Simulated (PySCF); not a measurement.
**Contact densities in `c1([Te][Te]c2ccccc2)ccccc1`, C12H10Te2**

Geometry:
```csv
atom,x (Å),y (Å),z (Å)
C1,-3.685,0.601,0.825
C2,-3.148,-0.672,0.918
C3,-2.355,-1.168,-0.100
C4,-2.087,-0.396,-1.218
Te5,-0.875,-1.108,-2.828
Te6,0.830,-2.561,-1.338
C7,2.054,-0.981,-0.592
C8,3.123,-1.337,0.216
C9,3.950,-0.367,0.749
C10,3.718,0.971,0.478
C11,2.650,1.329,-0.325
C12,1.822,0.357,-0.855
C13,-2.628,0.876,-1.310
C14,-3.424,1.373,-0.294
H15,-4.301,0.990,1.622
H16,-3.348,-1.284,1.786
H17,-1.938,-2.164,-0.018
H18,3.307,-2.380,0.430
H19,4.778,-0.658,1.379
H20,4.364,1.730,0.893
H21,2.456,2.370,-0.541
H22,0.987,0.651,-1.481
H23,-2.424,1.483,-2.182
H24,-3.837,2.368,-0.375
```

Method: densities at the nuclei at PBE/pcSseg-1 (x2c-TZVPall-2c with s functions decontracted on Te), spin–orbit X2C-1e with SNSO screening, isolated molecule, finite nuclei, structure from GFN2-xTB; PySCF integrals, density fitting. The geometry comes from tight binding; its bonds to heavy atoms can be off by up to a tenth of an ångström.

The absolute density hangs on the tight functions of the basis by several per cent; differences between compounds at one level are what counts.

**Question.** Mössbauer isomer shifts follow the change of the electron density at the nucleus. How does it differ from a standard at the same level?

**Answer.** Te5/Te6: +1.8 bohr⁻³ against TeMe2, on a total of 206806 (Mulliken charge +0.10; without picture change the total would be 2.11 times as large).

The PySCF run behind this (24 atoms in its input) took 9.1 min on one thread of Intel Xeon 6975P-C, with a peak memory of 3.1 GiB. The host was shared with other jobs, which can slow a run.
